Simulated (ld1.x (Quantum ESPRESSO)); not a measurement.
## Cutoff test, caesium (Cs), ultrasoft

| Property | Result |
| --- | --- |
| Element | Cs |
| Generator | ld1.x (Quantum ESPRESSO) 7.5 |
| Type | ultrasoft |
| Functional | PBEsol |
| Relativity | fully relativistic |
| Frozen core | [Kr] 4d10 |
| Valence charge | 9 |
| Reference configuration | 5s2 5p6 5d0 6s1 6p0 |
| Partial waves | 5s (bound): rcut 2.35, rcutus 2.95 bohr; 6s (bound): rcut 2.35, rcutus 2.95 bohr; 5p (bound): rcut 3.55, rcutus 4.50 bohr; 6p (bound, empty): rcut 3.55, rcutus 4.50 bohr; 5d (bound, empty): rcut 4.25, rcutus 4.50 bohr; 5d channel at 0.4 Ry: rcut 4.25, rcutus 4.50 bohr |
| Local potential | all-electron potential smoothed inside 4.30 bohr (lloc = -2) |
| Core correction | Bessel-smoothed model core, default radius (core density twice the valence density) |
| Augmentation charge | PSQ, inside the norm-conserving radii |

Open shells are filled in proportion to 2j + 1 (rel_dist='average').

The pseudo-atom Hamiltonian at the reference potential is diagonalised in spherical Bessel functions j_l(qr) that vanish at 20 bohr, with q² up to the cutoff. All-electron valence levels (Ry): 5s -1.9663, 6s -0.1531, 5p1/2 -1.0790, 6p1/2 -0.0570, 5p3/2 -0.9580, 6p3/2 -0.0519, 5d3/2 -0.0293, 5d5/2 -0.0266.

How do the lowest levels (Ry) of each channel move with the cutoff, and are there ghosts?

```
cutoff (Ry)     s #1     s #2  p1/2 #1  p1/2 #2  p1/2 #3  p3/2 #1  p3/2 #2  p3/2 #3  d3/2 #1  d3/2 #2  d5/2 #1    f #1    f #2  Σ f·Δε (mRy)
          8  -1.9661  -0.1512  -1.0790  -0.0562   0.0550  -0.9580  -0.0509   0.0588  -0.0290   0.0548  -0.0262  0.0776  0.1914           2.5
         10  -1.9662  -0.1529  -1.0790  -0.0564   0.0548  -0.9580  -0.0511   0.0586  -0.0290   0.0548  -0.0262  0.0776  0.1914           0.6
         12  -1.9663  -0.1532  -1.0790  -0.0565   0.0547  -0.9580  -0.0512   0.0586  -0.0290   0.0548  -0.0262  0.0776  0.1914           0.2
         15  -1.9663  -0.1532  -1.0790  -0.0566   0.0547  -0.9580  -0.0512   0.0585  -0.0290   0.0548  -0.0262  0.0776  0.1914           0.1
        400  -1.9663  -0.1532  -1.0790  -0.0566   0.0547  -0.9580  -0.0512   0.0585  -0.0290   0.0548  -0.0262  0.0776  0.1914           0.0
```

Result: no extra level below or beside the all-electron valence levels (s, p1/2, p3/2, d3/2, d5/2, f tested); 10 mRy is reached at 8 Ry and 1 mRy at 10 Ry.

Test run stopped at test 1 of 7 (negative rho).

Run time: the run behind this took 1.3 s of wall time on one thread (processor not recorded).
